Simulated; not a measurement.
Values are calculated unless marked as measured or tabulated.
Hs, 108 electrons, occupied as [Rn] 5f14 6d5 7s2 7d1 (not the ground configuration).

Level of theory: scalar-relativistic Kohn-Sham, SCAN, spin-unpolarised, spherical densities, finite nucleus; meta-GGA in the generalised Kohn-Sham scheme; Fermi nuclear charge, rms radius 5.97 fm (estimated from 0.836 A^(1/3) + 0.57 fm) (a radial shooting solver on a logarithmic mesh with Libxc functionals).

Energy parts (hartree):
part                        energy
total                  -42531.2003
kinetic                 54629.1841
electron-nucleus      -111832.5788
Hartree                 15309.3996
exchange-correlation     -637.2051

Orbitals (lengths in bohr, moments of r in powers of bohr; <r^-3> diverges for s and p1/2; r(90%) holds 90 % of the orbital's charge):
| orbital | occ. | eigenvalue (hartree) | <r^-3> | r(90%) | <r> |
|---|---|---|---|---|---|
| 1s | 2 | -6405.451 | - | 0.0199 | 0.01051 |
| 2s | 2 | -1282.651 | - | 0.0696 | 0.04406 |
| 2p | 6 | -988.1172 | 97520 | 0.0717 | 0.04358 |
| 3s | 2 | -340.9094 | - | 0.169 | 0.1146 |
| 3p | 6 | -261.6796 | 25280 | 0.185 | 0.1231 |
| 3d | 10 | -209.5930 | 2336 | 0.175 | 0.1133 |
| 4s | 2 | -95.68409 | - | 0.350 | 0.2448 |
| 4p | 6 | -69.96132 | 7218 | 0.391 | 0.2717 |
| 4d | 10 | -50.02951 | 626.4 | 0.413 | 0.2807 |
| 4f | 14 | -31.00513 | 146.3 | 0.408 | 0.2680 |
| 5s | 2 | -23.93435 | - | 0.686 | 0.4884 |
| 5p | 6 | -15.51957 | 1979 | 0.791 | 0.5596 |
| 5d | 10 | -8.38733 | 150.3 | 0.916 | 0.6353 |
| 6s | 2 | -4.07616 | - | 1.45 | 1.030 |
| 6p | 6 | -1.99298 | 340.0 | 1.86 | 1.299 |
| 5f | 14 | -1.85238 | 23.51 | 1.22 | 0.7999 |
| 7s | 2 | -0.49389 | - | 3.72 | 2.581 |
| 6d | 5 | -0.43000 | 13.20 | 2.96 | 1.950 |
| 7d | 1 | -0.02372 | 0.1313 | 16.5 | 11.17 |

The highest occupied level is 7d at -0.645 eV. The electron density at the nucleus is 2.819e+07 e/bohr^3 (large components only). Summed over all electrons, <r^2> = 212.6 bohr^2, which gives a Langevin (diamagnetic) susceptibility term of -168 x 10^-6 cm^3/mol.

Run on one thread of a shared host, so times are rough (Arm Neoverse V2): 0.17 s of CPU time, 0.17 s wall, 12 iterations on 2440 mesh points.
